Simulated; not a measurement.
Intended: C4H10BO2 (SMILES CCO[B]OCC), doublet, geometry from GFN2-xTB, MP2/STO-3G.

Here is a job for the program.
Input:
```yaml
crystal:
  periodic: [false, false, false]
  atoms:
    - {symbol: C, position_ang: [3.04296540, 0.20887292, -0.76806402]}
    - {symbol: C, position_ang: [2.32488146, -0.74345155, 0.18354317]}
    - {symbol: O, position_ang: [1.10318008, -0.22089806, 0.63819686]}
    - {symbol: B, position_ang: [-0.00591694, -0.03338243, -0.12408830]}
    - {symbol: O, position_ang: [-1.04715054, 0.53700799, 0.53683855]}
    - {symbol: C, position_ang: [-2.31650449, 0.79071310, -0.00786379]}
    - {symbol: C, position_ang: [-3.09326222, -0.49263975, -0.28674651]}
    - {symbol: H, position_ang: [2.43096631, 0.37610065, -1.65201674]}
    - {symbol: H, position_ang: [3.21355285, 1.16465728, -0.27929264]}
    - {symbol: H, position_ang: [3.99829720, -0.21333328, -1.06775435]}
    - {symbol: H, position_ang: [2.93689489, -0.91344580, 1.07635483]}
    - {symbol: H, position_ang: [2.16129589, -1.70981034, -0.31493109]}
    - {symbol: H, position_ang: [-2.85075642, 1.39942565, 0.73011658]}
    - {symbol: H, position_ang: [-2.22091732, 1.37343548, -0.93543259]}
    - {symbol: H, position_ang: [-2.55830446, -1.09452267, -1.01848251]}
    - {symbol: H, position_ang: [-3.19693515, -1.07090277, 0.62779440]}
    - {symbol: H, position_ang: [-4.08122629, -0.25453973, -0.67141078]}
basis:
  gaussian:
    orbitals: STO-3G
magnetization: {spin_polarized: true, initial_magnetization: 3}
correlation: {method: mp2}
```

It wrote (shortened):

```
Functional definition: HF
642 factors; integrals over basis functions are off by at most 5.2e-5 eV
mean field evaluation 1: about -8900.1064 eV, gradient 2.2e1 eV
mean field evaluation 2: about -8900.5572 eV, gradient 2.2e1 eV
mean field evaluation 4: about -8905.7070 eV, gradient 3.0e0 eV
mean field evaluation 8: about -8905.8804 eV, gradient 1.1e-3 eV
mean field evaluation 16: about -8905.8804 eV, gradient 2.0e-4 eV
mean field evaluation 32: about -8905.8804 eV, gradient 1.5e-6 eV
mean field -8906.18866923 eV, -327.2963967628 hartree, gradient 6.3e-6 eV, S^2 3.757157; 6 other end points of the search recorded, 0 dependent functions left out
7 core orbitals not correlated
reference -8906.18866923 eV, -327.2963967628 hartree; 22, 19 occupied and 16, 19 virtual orbitals, 642 factors
second order -7.54864434 eV of doubles, -0.00000000 eV of singles
Total energy: -8913.73731357 eV, -327.5738043256 hartree
```

Task: Diagnose this run.

Result: 3 unpaired electrons were typed, another state of the same parity. The run ends without an error, but with the wrong result: -327.57380 Eh against -327.86232 Eh for the correct input (181.0 kcal/mol). Signs: <S^2> 3.76 in place of 0.75. Mend: 1.
```diff
     orbitals: STO-3G
-magnetization: {spin_polarized: true, initial_magnetization: 3}
+magnetization: {spin_polarized: true, initial_magnetization: 1}
 correlation: {method: mp2}
```
